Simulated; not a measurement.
Values are calculated unless marked as measured or tabulated.
Species: the astatine ion At4+. Configuration: [Hg] 7p1 (not the ground configuration).

Level of theory: scalar-relativistic Kohn-Sham, PW91, spin-polarised, spherical densities, finite nucleus; open shells are filled with parallel spins first (spin-orbit coupling, left out, can overturn this in heavy ions); Fermi nuclear charge, rms radius 5.5391 fm (a radial shooting solver on a logarithmic mesh with Libxc functionals).

Energy parts (hartree):
total: -22857.6446
kinetic: 26095.1632
electron-nucleus: -57115.6538
Hartree: 8574.3611
exchange-correlation: -411.5151

Orbitals (lengths in bohr, moments of r in powers of bohr; <r^-3> diverges for s and p1/2):
orbital  occ.  eigenvalue (hartree)  <r^-3>
1s up       1             -3524.733       -
1s down     1             -3524.733       -
2s up       1             -640.5166       -
2s down     1             -640.5164       -
2p up       3             -545.2863   34180
2p down     3             -545.2860   34180
3s up       1             -157.6159       -
3s down     1             -157.6157       -
3p up       3             -130.5833    8039
3p down     3             -130.5831    8039
3d up       5             -104.2024   952.7
3d down     5             -104.2022   952.7
4s up       1             -38.46232       -
4s down     1             -38.46197       -
4p up       3             -29.60416    2019
4p down     3             -29.60379    2019
4d up       5             -19.72100   213.7
4d down     5             -19.72058   213.7
4f up       7              -8.90894   45.03
4f down     7              -8.90848   45.03
5s up       1              -8.59448       -
5s down     1              -8.59348       -
5p up       3              -6.03452   411.2
5p down     3              -6.03341   411.3
5d up       5              -3.17778   31.74
5d down     5              -3.17571   31.78
6s up       1              -2.27886       -
6s down     1              -2.27535       -
7p up       1              -0.82356   19.90

The highest occupied level is 7p up at -22.410 eV. Summed over all electrons, <r^2> = 53.65 bohr^2, which gives a Langevin (diamagnetic) susceptibility term of -42.5 x 10^-6 cm^3/mol. The spin density at the nucleus is 3.169 e/bohr^3 (1s -0.187, 2s 0.068, 3s 0.072, 4s 0.032, 5s 0.039, 6s 3.144). The density falls to 0.001 e/bohr^3 at r = 4.85 bohr. Spin moment in Bohr magnetons: 1.

The calculation behind this took 0.34 s (wall time) on one thread (processor not recorded).
